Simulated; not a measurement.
# Which method gave which barrier?

Saddle point of CH5AlClNO, singlet (CH₅AlClNO ([CH3][O][Al]([NH2])[Cl]) → CH₂AlClO ([Cl][Al]1[CH2][O]1) + NH₃ (still joined by a long Al–N bond); bonds formed: Al1–C4, N2–H5; bonds broken: C4–H5; bonds weakened to dative contacts: Al1–N2), PBE0-D4/def2-TZVP structure:

| atom | x (Å) | y (Å) | z (Å) |
| --- | --- | --- | --- |
| Al1 | -0.5185 | -0.0894 | 0.8684 |
| N2 | 1.0688 | -0.9182 | 0.2659 |
| O3 | -1.6417 | -0.1050 | -0.4093 |
| C4 | -0.6121 | 0.8314 | -0.9070 |
| H5 | 0.7070 | 0.0576 | -0.4665 |
| Cl6 | -0.7040 | 0.3556 | 2.8946 |
| H7 | 1.0539 | -1.8388 | -0.1544 |
| H8 | 1.9581 | -0.7601 | 0.7207 |
| H9 | -0.9574 | 1.8690 | -0.8668 |
| H10 | -0.3543 | 0.5979 | -1.9456 |

Computed with an electronic-structure code (basis: def2-TZVPP, with def2-QZVPP for the basis limit); correlated methods freeze the cores. Extrapolation: Hartree–Fock as exp(−7.88 √X), correlation as X^−2.97. Four methods, as single points on the PBE0-D4 structures, gave these electronic barriers from the start structure: 209.9, 248.0, 268.6, 350.3 kJ/mol.

(1) The methods were, in alphabetical order, HF, MP2, r2SCAN-D4, SPW92. Which gave which? (Judge from chemistry; the calculation decides.)

No T1 diagnostic of these runs exceeds 0.013.

Results:

(1) Computed: SPW92 209.9; r2SCAN-D4 248.0; MP2 268.6; HF 350.3 kJ/mol. For comparison, CCSD(T) at an estimated basis limit (MP2 extrapolated from triple and quadruple zeta, plus CCSD(T) − MP2 in triple zeta) gives 273.0 kJ/mol.

Labels in which every atom is bracketed show which atoms are joined, not bond orders.

For scale, one of the runs: CCSD(T)/def2-TZVPP, 247 basis functions, launched by `dft run in.yaml --threads 4 --pin off --events-out ev --progress --plain --max-ram 9574MiB`. Hardware: 4 CPU threads of an Arm Neoverse V1, shared host. Wall time 2.6 min; peak host memory 5 GiB.
